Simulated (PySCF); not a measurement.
Compound: C₄H₄BF₃.
SMILES: `F/C=C1/C[C@@H]1B(F)F`

Torsions of this conformer, `[F:1]/[CH:2]=[C:3]1/[CH2:4][C@@H:5]1[B:6]([F:7])[F:8]`: C4–C5–B6–F7 -27°.

The closed-shell ground state was solved at several levels (PySCF, density fitting, gas phase, non-relativistic). Geometry: PBE0-D3(BJ)/def2-SVP, one conformer, isolated molecule.

```json
{"level": "PBE/pcSseg-2", "basis functions": "344", "total energy (Eh)": "-478.9526", "HOMO (eV)": "-6.31", "LUMO (eV)": "-1.28", "gap (eV)": "5.03", "dipole (D)": "2.53"}
{"level": "B3LYP/pcJ-1", "basis functions": "256", "total energy (Eh)": "-479.2860", "HOMO (eV)": "-7.29", "LUMO (eV)": "-0.43", "gap (eV)": "6.86", "dipole (D)": "2.70"}
{"level": "wB97X-D/def2-SVPD", "basis functions": "201", "total energy (Eh)": "-478.7913", "HOMO (eV)": "-9.47", "LUMO (eV)": "1.50", "gap (eV)": "10.97", "dipole (D)": "2.77"}
```

Problem. What might PBE0/pcSseg-1 (156 basis functions) give for the same quantities?

Solution. Total energy -478.7273 Eh, HOMO -7.54 eV, LUMO -0.21 eV, gap 7.33 eV, dipole 2.68 D.

Problem. Over all these levels, which gives the widest orbital gap and which the narrowest?

Solution. wB97X-D/def2-SVPD (range-separated hybrid) has the widest, 10.97 eV, and PBE/pcSseg-2 (GGA) the narrowest, 5.03 eV. Functional and basis both differ between the two, so the spread mixes both effects.

Problem. How far do the dipole and the HOMO energy spread over the levels?

Solution. The dipole runs from 2.53 to 2.77 D (mean 2.67 D) and the HOMO from -9.47 to -6.31 eV.

Note: wB97X-D ran without an empirical dispersion term, which enters the total energy and its gradient alone.

Wall times with 12 atoms in the input: PBE0/pcSseg-1 NMR shielding, 24 s; B3LYP/pcJ-1 indirect spin-spin coupling, 89 s; TDDFT wB97X-D/def2-SVPD, 98 s; PBE/pcSseg-2 NMR shielding, 1.9 min. They ran on one thread (processor not recorded). Each time covers all that its run computed.
